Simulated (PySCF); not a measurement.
A series of related molecules.

All values: wB97X-D/def2-SVPD (PySCF) at PBE0-D3(BJ)/def2-SVP geometries, gas phase, one conformer each. Core orbitals are frozen in the response; Δα² is half the sum of the squared differences of the principal polarisabilities. Atoms past krypton carry effective core potentials. The calculation is non-relativistic apart from the core potentials, for selenium and bromine too.

Task: Rank by HOMO–LUMO gap, lowest first.
A. Cu(SMe2)(OMe), `C[O][Cu]<-[S](C)C`
B. Cu(SMe2)(OH), `C[S](C)->[Cu][OH]`
C. Cu(SMe2)I, `C[S](C)->[Cu][I]`
D. Cu(SMe2)(SMe), `C[S][Cu]<-[S](C)C`
E. Cu(SMe2)Me, `[CH3][Cu]<-[S](C)C`
F. Cu(SMe2)(SeMe), `C[Se][Cu]<-[S](C)C`

Result: F (7.84 eV), D (8.06 eV), A (8.52 eV), E (8.71 eV), C (8.83 eV), B (9.14 eV).

Task: Rank by HOMO energy, highest first.
A. `C[S][Cu]<-[S](C)C` (Cu(SMe2)(SMe))
B. `C[S](C)->[Cu][Cl]` (Cu(SMe2)Cl)
C. `C[S](C)->[Cu][C]#N` (Cu(SMe2)(CN))
D. `C[S](C)->[Cu][I]` (Cu(SMe2)I)
E. `[CH3][Cu]<-[S](C)C` (Cu(SMe2)Me)
F. `C[Se][Cu]<-[S](C)C` (Cu(SMe2)(SeMe))

Result: F (-6.78 eV), A (-6.95 eV), E (-7.40 eV), D (-7.92 eV), B (-8.69 eV), C (-9.35 eV).

All values together:

```tsv
SMILES	change	formula	μ (D)	HOMO (eV)	LUMO (eV)	α (Å³)	Δα (Å³)	electrons	α per electron (Å³)	ΔSCF removal energy (eV)
C[S](C)->[Cu][Cl]	parent	C2H6ClCuS	8.82	-8.69	0.98	12.15	3.93	80	0.152	–
C[S](C)->[Cu][I]	anion: Cl to I	C2H6CuIS	8.65	-7.92	0.91	16.06	6.23	116	0.138	8.23
C[O][Cu]<-[S](C)C	anion: Cl to OMe	C3H9CuOS	7.36	-7.35	1.16	12.92	4.68	80	0.162	–
C[Se][Cu]<-[S](C)C	anion: Cl to SeMe	C3H9CuSSe	7.62	-6.78	1.06	17.35	6.77	106	0.164	–
C[S](C)->[Cu][SiH3]	anion: Cl to SiH3	C2H9CuSSi	7.75	-7.75	0.91	16.06	5.98	80	0.201	–
C[S](C)->[Cu][Br]	anion: Cl to Br	C2H6BrCuS	8.80	-8.41	0.94	13.55	4.80	98	0.138	–
C[S][Cu]<-[S](C)C	anion: Cl to SMe	C3H9CuS2	7.55	-6.95	1.11	15.95	6.20	88	0.181	–
C[S](C)->[Cu][OH]	anion: Cl to OH	C2H7CuOS	6.96	-7.95	1.19	10.97	2.88	72	0.152	8.17
[CH3][Cu]<-[S](C)C	anion: Cl to Me	C3H9CuS	6.10	-7.40	1.31	12.94	4.02	72	0.180	–
C[S](C)->[Cu][C]#N	anion: Cl to CN	C3H6CuNS	10.91	-9.35	0.66	12.08	4.68	76	0.159	–
```

A dash marks a removal energy that wasn't run or isn't settled.

Task: Give the shifts from the parent, `C[S](C)->[Cu][Cl]`.

Result: 
```json
{"SMILES": "C[S](C)->[Cu][I]", "change in μ (D)": "-0.17", "change in HOMO (eV)": "+0.77", "change in LUMO (eV)": "-0.07", "change in mean α (Å³)": "+3.91"}
{"SMILES": "C[O][Cu]<-[S](C)C", "change in μ (D)": "-1.46", "change in HOMO (eV)": "+1.34", "change in LUMO (eV)": "+0.18", "change in mean α (Å³)": "+0.77"}
{"SMILES": "C[Se][Cu]<-[S](C)C", "change in μ (D)": "-1.20", "change in HOMO (eV)": "+1.91", "change in LUMO (eV)": "+0.08", "change in mean α (Å³)": "+5.20"}
{"SMILES": "C[S](C)->[Cu][SiH3]", "change in μ (D)": "-1.07", "change in HOMO (eV)": "+0.94", "change in LUMO (eV)": "-0.07", "change in mean α (Å³)": "+3.91"}
{"SMILES": "C[S](C)->[Cu][Br]", "change in μ (D)": "-0.02", "change in HOMO (eV)": "+0.28", "change in LUMO (eV)": "-0.04", "change in mean α (Å³)": "+1.40"}
{"SMILES": "C[S][Cu]<-[S](C)C", "change in μ (D)": "-1.27", "change in HOMO (eV)": "+1.74", "change in LUMO (eV)": "+0.13", "change in mean α (Å³)": "+3.80"}
{"SMILES": "C[S](C)->[Cu][OH]", "change in μ (D)": "-1.86", "change in HOMO (eV)": "+0.74", "change in LUMO (eV)": "+0.21", "change in mean α (Å³)": "-1.18"}
{"SMILES": "[CH3][Cu]<-[S](C)C", "change in μ (D)": "-2.72", "change in HOMO (eV)": "+1.29", "change in LUMO (eV)": "+0.33", "change in mean α (Å³)": "+0.79"}
{"SMILES": "C[S](C)->[Cu][C]#N", "change in μ (D)": "+2.09", "change in HOMO (eV)": "-0.66", "change in LUMO (eV)": "-0.32", "change in mean α (Å³)": "-0.07"}
```

Task: How closely does the mean polarisability follow the number of electrons in this set?

Result: The correlation coefficient is 0.71; α per electron runs from 0.138 to 0.201 Å³.

Timing: 10 timed runs behind this (TDDFT wB97X-D/def2-SVPD; inputs of 11 to 15 atoms) took 34 s to 5.8 min of wall time each (median 80 s), on one thread of various Arm Neoverse and Intel Xeon processors. The hosts were shared with other jobs.
